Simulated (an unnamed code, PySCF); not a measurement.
H$_{3}$NSeZn (SMILES [NH2][Zn][SeH]), singlet, geometry from GFN2-xTB (such geometries of metal compounds can be far from the true shape). Base run: CASSCF(6,4)/STO-3G in PySCF.

Here is a job for PySCF.
```python
from pyscf import gto, scf, mcscf
import numpy

mol = gto.M(
    atom='''
Zn    0.047278    0.417119   -0.799862
N    -0.195318    2.087081   -1.522560
H    -0.936625    2.197537   -2.202374
H     0.611706    2.539170   -1.932698
Se   -0.002850   -0.873718    1.123212
H     0.370706   -2.153441    0.599645
''',
    basis='sto-3g',
    charge=0,
    spin=0,
    verbose=4,
)

mf = scf.RHF(mol)
mf.kernel()
mc = mcscf.CASSCF(mf, 4, 6)
mc.fix_spin_(ss=0.0)
mc.kernel()
occ = numpy.linalg.eigvalsh(mc.fcisolver.make_rdm1(mc.ci, mc.ncas, mc.nelecas))[::-1]
ss = mc.fcisolver.spin_square(mc.ci, mc.ncas, mc.nelecas)[0]
print('natural occupations', occ.round(4), ' <S^2>', round(ss, 4))
```

Programs used: unnamed code, PySCF; a row that names a program was run with it.

Variants of this job, named by their change:

```tsv
change	ΔE vs base (mEh)	natural occupations	<S^2> of the state	outcome
base	0.000	2.00 2.00 1.94 0.06	0.00	converged
start = MP2 natural orbitals	-	-	-	not converged
fix_spin_ = off	0.000	2.00 2.00 1.94 0.06	0.00	converged
correction = SC-NEVPT2	-112.9	2.00 2.00 1.94 0.06	0.00	converged
solver = newton	-0.144	2.00 2.00 1.94 0.06	0.00	converged
active space = 2 electrons, 3 orbitals	(withheld)	(withheld)	0.00	converged
state_average = 2 states	3.552	-	-	converged
orbitals = fixed (CASCI); correction = SC-NEVPT2	(withheld)	2.00 2.00 1.97 0.03	0.00	converged
active space = 6 electrons, 6 orbitals	-	-	-	not converged
orbitals = fixed (CASCI)	8.125	2.00 2.00 1.97 0.03	0.00	converged
code = unnamed	-66.731	-	-	converged
```

Task: Fill in the missing entries.

Result: 
- active space = 2 electrons, 3 orbitals, ΔE vs base (mEh): -62.846
- active space = 2 electrons, 3 orbitals, natural occupations: 1.40 0.60 0.00
- orbitals = fixed (CASCI); correction = SC-NEVPT2, ΔE vs base (mEh): -125.5

Active orbitals are taken around the Fermi level unless the row says otherwise; CASSCF can end in different local minima, and two programs can end on different orbitals. Here the base run ended in a higher local minimum: the 2-electron, 3-orbital run lies lower because it reached a different solution, of strong diradical character in this minimal basis, not because its active space is smaller, and the unnamed code's CASSCF(6,4) lies lower still. State-averaged rows give the lowest state.
